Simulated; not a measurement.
Species: C3H6O (charge 0, singlet). SMILES: [C@H]1(C)CO1
Geometry: optimised at B3LYP-D3(BJ)/def2-TZVP.

Wanted: vertical triplet-singlet gap, E(triplet) - E(singlet), in eV. Set-up: non-relativistic; spin-orbit terms left out; open shells spin-unrestricted; each state is the SCF solution reached for its charge and spin; dispersion terms only where a functional's name holds one. Ab initio and DFT rows: single points at B3LYP-D3(BJ) geometries. Levels can end on unlike triplets.

```json
[
 {"species": "charge 0, triplet", "coefficient": "+1", "E at B3LYP/STO-3G, Eh": "-190.34459", "E at wB97X-V/def2-TZVPD, Eh": "-192.85170"},
 {"species": "charge 0, singlet", "coefficient": "-1", "E at B3LYP/STO-3G, Eh": "-190.64487", "E at wB97X-V/def2-TZVPD, Eh": "-193.12821"}
]
```

 1 Eh = 27.2114 eV.

### Question
Work the quantity out at each level.

### Answer

- B3LYP/STO-3G: the sum of coefficient times E is 0.30028 Eh, or 8.171 eV. Result: 8.17 eV.
- wB97X-V/def2-TZVPD: the sum of coefficient times E is 0.27651 Eh, or 7.524 eV. Result: 7.52 eV.
